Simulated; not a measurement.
Level of theory: frozen-core CCSD(T)/cc-pVTZ // B3LYP-D3(BJ)/def2-TZVP.

Input:
```yaml
crystal:
  periodic: [false, false, false]
  atoms:
    - { symbol: S, position_ang: [-1.456214, 0.732952, -0.975044] }
    - { symbol: C, position_ang: [-0.579563, -0.566358, -0.061855] }
    - { symbol: S, position_ang: [0.59832, -0.031042, 1.226562] }
    - { symbol: S, position_ang: [2.023113, 1.008537, 0.166289] }
    - { symbol: H, position_ang: [-2.104948, 1.245335, 0.083859] }
    - { symbol: H, position_ang: [-1.282693, -1.21276, 0.46449] }
    - { symbol: H, position_ang: [-0.058598, -1.160312, -0.8101] }
    - { symbol: H, position_ang: [2.860584, -0.016352, -0.0942] }
basis:
  gaussian: { orbitals: cc-pVTZ }
correlation:
  method: ccsd_t
```

Output:

```
Functional definition: HF
1067 factors; integrals over basis functions are off by at most 9.0e-4 eV
mean field evaluation 1: about -33545.6447 eV, gradient 1.9e1 eV
mean field evaluation 2: about -33545.9730 eV, gradient 1.9e1 eV
mean field evaluation 4: about -33547.5118 eV, gradient 2.6e0 eV
mean field evaluation 8: about -33547.5428 eV, gradient 2.3e-1 eV
mean field evaluation 16: about -33545.6452 eV, gradient 1.9e1 eV
mean field -33547.54308000 eV, -1232.8494688484 hartree, gradient 2.4e-6 eV, S^2 0.000000; 0 other end points of the search recorded, 0 dependent functions left out
16 core orbitals not correlated
reference -33547.54308000 eV, -1232.8494688484 hartree; 13, 13 occupied and 159, 159 virtual orbitals, 1067 factors
second order -19.16220922 eV of doubles, -0.00000000 eV of singles
cycle   1  -20.04502045 eV  change   -8.8e-1 eV  update   1.0e-1
cycle   2  -20.58324773 eV  change   -5.4e-1 eV  update   2.9e-2
cycle   3  -20.67347642 eV  change   -9.0e-2 eV  update   1.3e-2
cycle   4  -20.66801451 eV  change    5.5e-3 eV  update   3.3e-3
cycle   5  -20.66733070 eV  change    6.8e-4 eV  update   1.6e-3
cycle   6  -20.66710299 eV  change    2.3e-4 eV  update   5.6e-4
cycle   7  -20.66695198 eV  change    1.5e-4 eV  update   2.2e-4
cycle   8  -20.66698852 eV  change   -3.7e-5 eV  update   6.8e-5
cycle   9  -20.66699538 eV  change   -6.9e-6 eV  update   2.6e-5
perturbative correction -0.98740301 eV, -0.0362863914 hartree
Total energy: -33569.19747839 eV, -1233.6452533114 hartree
```

Cost: roughly 70 core-seconds.
